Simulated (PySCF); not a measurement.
CH₈GaP, neutral, multiplicity 1. Atoms are numbered in the order given.

```xyz
11

Ga    -0.4789    -0.6328     0.0000
H     -1.2921    -0.5680     1.3494
H     -1.2921    -0.5680    -1.3494
C      1.3098    -1.4915     0.0000
H      1.1755    -2.5867     0.0000
H      1.9000    -1.2377    -0.8950
H      1.9000    -1.2377     0.8950
P      0.2233     1.8190     0.0000
H      1.0105     2.3242     1.0691
H      1.0105     2.3242    -1.0691
H     -0.7729     2.8306     0.0000
```
Charge 0, spin multiplicity 1.

Coordinates come from a r2SCAN-D4/def2-SVP optimisation. The structure was generated by enumeration; whether it is a known compound was not checked.

Method: B3LYP/pcSseg-1 (PySCF).

GIAO shieldings, no solvent; atoms alike by connectivity are averaged. δ = σ(ref) − σ: ¹H against TMS (σ = 31.68 ppm); ¹³C against TMS (σ = 181.3 ppm); ³¹P against PH3 (σ = 567.1 ppm), references at their B3LYP-D3(BJ)/def2-TZVP geometries, non-relativistic.

```
atoms         nucleus  count  δ (ppm)
------------  -------  -----  -------
H2, H3             ¹H      2      [?]
H9, H10, H11       ¹H      3     3.46
H5, H6, H7         ¹H      3     0.07
C4                ¹³C      1     -8.1
P8                ³¹P      1      [?]
```

Problem. Complete the blanks. (The exact figures need the calculation; the answer reports its results.)

Solution. 
- H2, H3, δ (ppm): 4.48
- P8, δ (ppm): 64.6
